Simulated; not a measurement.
All-electron atom: Fr3+ in [Hg] 6p4.

Method: Dirac Kohn-Sham, PBE, spin-unpolarised, spherical densities, finite nucleus; open shells fill j = l - 1/2 first; Fermi nuclear charge, rms radius 5.6951 fm; computed with a radial shooting solver on a logarithmic mesh with Libxc functionals.

Energy parts (eV):
total: -661682.27
kinetic: 787726.73
electron-nucleus: -1686228.80
Hartree: 248575.08
exchange-correlation: -11755.28

Orbitals (lengths in bohr, moments of r in powers of bohr; r(90%) holds 90 % of the orbital's charge):
orbital  occ.  eigenvalue (eV)      <r^2>  r(90%)   <1/r>      <r>  small-component weight
1s1/2       2        -101128.5  0.0003058  0.0273   111.3  0.01481                1.12e-01
2s1/2       2        -18505.81   0.004546  0.0969   27.82  0.06149                2.61e-02
2p1/2       2        -17824.42   0.003165  0.0843   27.79  0.05011                2.62e-02
2p3/2       4        -14915.65   0.004337  0.0969   21.36  0.05967                2.26e-02
3s1/2       2        -4584.783    0.02940   0.236   10.17   0.1599                8.87e-03
3p1/2       2        -4272.886    0.02654   0.227   10.09   0.1506                8.83e-03
3p3/2       4        -3612.883    0.03276   0.251   8.398   0.1679                7.78e-03
3d3/2       4        -3104.397    0.02477   0.226   8.300   0.1453                7.67e-03
3d5/2       6        -2966.841    0.02644   0.233   7.941   0.1505                7.40e-03
4s1/2       2        -1129.766     0.1385   0.502   4.345   0.3501                3.14e-03
4p1/2       2        -991.2460     0.1392   0.507   4.237   0.3495                3.04e-03
4p3/2       4        -824.2837     0.1683   0.557   3.654   0.3849                2.64e-03
4d3/2       4        -599.6142     0.1710   0.572   3.467   0.3850                2.43e-03
4d5/2       6        -568.5421     0.1806   0.587   3.341   0.3959                2.33e-03
4f5/2       6        -274.8671     0.1838   0.618   3.044   0.3944                1.98e-03
4f7/2       8        -267.2462     0.1891   0.626   2.996   0.4001                1.94e-03
5s1/2       2        -247.9211     0.6303    1.06   1.873   0.7507                9.32e-04
5p1/2       2        -196.9858     0.6997    1.13   1.759   0.7890                8.43e-04
5p3/2       4        -161.1903     0.8530    1.25   1.546   0.8712                7.11e-04
5d3/2       4         -87.4530      1.170    1.49   1.304    1.013                5.26e-04
5d5/2       6         -82.4576      1.245    1.54   1.258    1.045                4.98e-04
6s1/2       2         -54.0184      3.276    2.44  0.7650    1.714                2.06e-04
6p1/2       2         -40.4943      4.174    2.77  0.6714    1.931                1.61e-04
6p3/2       2         -35.0289      5.131    3.07  0.5960    2.142                1.32e-04

The highest occupied level is 6p3/2 at -35.029 eV. Summed over all electrons, <r^2> = 49.53 bohr^2, which gives a Langevin (diamagnetic) susceptibility term of -39.2 x 10^-6 cm^3/mol. For comparison, the ionisation energy in NIST's Atomic Spectra Database is 39 eV (theoretical). In exact Kohn-Sham theory the highest level is minus the ionisation energy, but local and semilocal functionals leave it too shallow, through self-interaction and a potential that decays too fast; potentials with the right tail come closer.

Beside tabulated values, note that spin-unpolarised runs miss the spin-polarisation part of the exchange energy of open shells.

Time and hardware: the run behind this took 0.23 s of wall time on one thread (processor not recorded).
